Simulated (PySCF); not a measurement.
## ORD: SMILES O=C[C@]12CCC[C@H]1C2, C₇H₁₀O

Molfile (atoms numbered from 1):
```
C7H10O
     RDKit          3D

 18 19  0  0  0  0  0  0  0  0999 V2000
   -1.3589    2.6828   -0.6851 O   0  0  0  0  0  0  0  0  0  0  0  0
   -1.5905    1.5186   -0.4815 C   0  0  0  0  0  0  0  0  0  0  0  0
   -0.6406    0.5416    0.0487 C   0  0  2  0  0  0  0  0  0  0  0  0
    0.7624    0.9969    0.4007 C   0  0  0  0  0  0  0  0  0  0  0  0
    1.6219   -0.2731    0.3560 C   0  0  0  0  0  0  0  0  0  0  0  0
    0.9255   -1.2129   -0.6378 C   0  0  0  0  0  0  0  0  0  0  0  0
   -0.5398   -0.8498   -0.5654 C   0  0  1  0  0  0  0  0  0  0  0  0
   -1.1587   -0.6822    0.7745 C   0  0  0  0  0  0  0  0  0  0  0  0
   -2.5902    1.0884   -0.7044 H   0  0  0  0  0  0  0  0  0  0  0  0
    1.0863    1.7216   -0.3482 H   0  0  0  0  0  0  0  0  0  0  0  0
    0.8011    1.4827    1.3761 H   0  0  0  0  0  0  0  0  0  0  0  0
    1.6596   -0.7349    1.3429 H   0  0  0  0  0  0  0  0  0  0  0  0
    2.6459   -0.0573    0.0557 H   0  0  0  0  0  0  0  0  0  0  0  0
    1.2866   -1.0344   -1.6523 H   0  0  0  0  0  0  0  0  0  0  0  0
    1.1003   -2.2620   -0.3955 H   0  0  0  0  0  0  0  0  0  0  0  0
   -1.1665   -1.1265   -1.4012 H   0  0  0  0  0  0  0  0  0  0  0  0
   -0.6226   -1.0016    1.6533 H   0  0  0  0  0  0  0  0  0  0  0  0
   -2.2306   -0.7917    0.8518 H   0  0  0  0  0  0  0  0  0  0  0  0
  1  2  2  0
  3  2  1  6
  3  4  1  0
  4  5  1  0
  5  6  1  0
  6  7  1  0
  7  8  1  0
  7  3  1  0
  8  3  1  0
  2  9  1  0
  4 10  1  0
  4 11  1  0
  5 12  1  0
  5 13  1  0
  6 14  1  0
  6 15  1  0
  7 16  1  6
  8 17  1  0
  8 18  1  0
M  END
```

Method used: PySCF, TDDFT wB97X-D/def2-SVPD circular dichroism and optical rotation, one conformer, gas phase. Geometry: GFN2-xTB.

The molecule is flexible and this is one conformer; a measurement averages over conformers.

Stereocentres: C3 S, C7 S.

(1) What is the specific rotation at 633, 589.3, 546, 436, 405, 365, 355 nm?

(2) And for the mirror image at 589.3 nm?

(3) What is the molar rotation [Φ] = [α]·M/100 of the geometry above at 589.3 nm?

Answers

(1) [α] in deg dm⁻¹ (g/mL)⁻¹:
```tsv
λ (nm)	origin-invariant length gauge	modified velocity gauge	length gauge (centre of mass)	isotropic polarisability (au)
633	+38.4	+33.0	+37.9	80.7
589.3	+43.0	+36.6	+42.4	81.0
546	+47.8	+40.1	+47.1	81.3
436	+50.0	+35.7	+49.0	82.7
405	+35.5	+17.3	+34.4	83.4
365	-34.3	-61.1	-35.6	84.5
355	-74.4	-104.6	-75.8	84.9
```

(2) -43.0 deg dm⁻¹ (g/mL)⁻¹ (origin-invariant length gauge): the same size and the opposite sign.

(3) With M = 110.16 g/mol, +47.3 deg cm² dmol⁻¹ (origin-invariant length gauge).

The first excitation lies at 4.46 eV (278 nm) with R = -5.4 × 10⁻⁴⁰ esu² cm² (velocity form).

The PySCF run behind this (18 atoms in its input) took 2.2 min on one thread of Arm Neoverse V2, with a peak memory of 1.1 GiB. The host was shared with other jobs.
